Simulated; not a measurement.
`C[Se][Ga]([F])[F]` + HBr → `[F][Ga]([F])[Br]` + `C[SeH]` at 700 K and 1 bar (ligand exchange at a Ga–Se bond).

Computed with an electronic-structure code on PBE0-D4/def2-TZVP structures; ΔE is electronic, products minus reactants. CBS: MP2 limit from def2 TZ/QZ plus the TZ coupled-cluster correction, frozen cores. For Br, Ga, Se outer-core shells are correlated without core-valence functions, which leaves a few kJ/mol of doubt a bond. Scalar relativity is left out up to krypton. Each species was taken in one conformer, which may not be the lowest.

| species | CCSD(T)/CBS energy (Eh) | H − E (kJ/mol) | S (J/(mol·K)) |
| --- | --- | --- | --- |
| `C[Se][Ga]([F])[F]` | -4564.21286 | 184.8 | 502.7 |
| HBr | -2573.91920 | 36.5 | 223.7 |
| `[F][Ga]([F])[Br]` | -4696.97905 | 60.6 | 389.2 |
| `C[SeH]` | -2441.15625 | 157.6 | 325.3 |

H − E and S are ideal-gas, rigid-rotor, harmonic terms from PBE0-D4/def2-TZVP, for one conformer and one mirror image of each species. 1 Eh = 2625.50 kJ/mol, R = 8.31446 J/(mol·K).

Task: By hand: ΔE, ΔH, ΔS and ΔG.

Result: ΔE = (-4696.97905) + (-2441.15625) − (-4564.21286) − (-2573.91920) = -0.00324 Eh = -8.5 kJ/mol. Δ(H − E) = 60.6 + 157.6 − 184.8 − 36.5 = -3.1, so ΔH = -11.6 kJ/mol. ΔS = 389.2 + 325.3 − 502.7 − 223.7 = -11.9 J/(mol·K). ΔG = -11.6 − 700 × (-11.9)/1000 = -3.3 kJ/mol.

Task: By hand: the equilibrium constant, and the temperature at which ΔG would vanish if ΔH and ΔS stayed fixed.

Result: log₁₀ K = −ΔG/(RT ln 10) = 0.2. ΔG = 0 at ΔH/ΔS = 975 K, though so small a ΔS makes that figure unsure.

TΔS isn't small against ΔH here. The sign of ΔG lies within the doubt. A doubt of 5 kJ/mol in ΔE shifts log₁₀ K by 0.4 here. Other conformers and mirror images would add mixing entropy, several J/(mol·K) or more a flexible species. Modes under 60 cm⁻¹, often nearly free rotors, make the harmonic entropy too high. These are equilibria of isolated gas molecules and say nothing of rates. Largest T1 diagnostic: 0.013 (customary marks: 0.02 for closed shells, 0.045 for open ones).

Wall-clock times of runs on species here (2 to 8 atoms): PBE0-D4/def2-TZVP relaxation (4 runs), 2.5 to 43 s each; PBE0-D4/def2-TZVP vibrational analysis (4 runs), 3.5 s to 3 min each. They ran on 2 to 4 threads of AMD EPYC 7R13 or Arm Neoverse V1 (where recorded). Some hosts were shared, so the times are rough. The program was a development build.
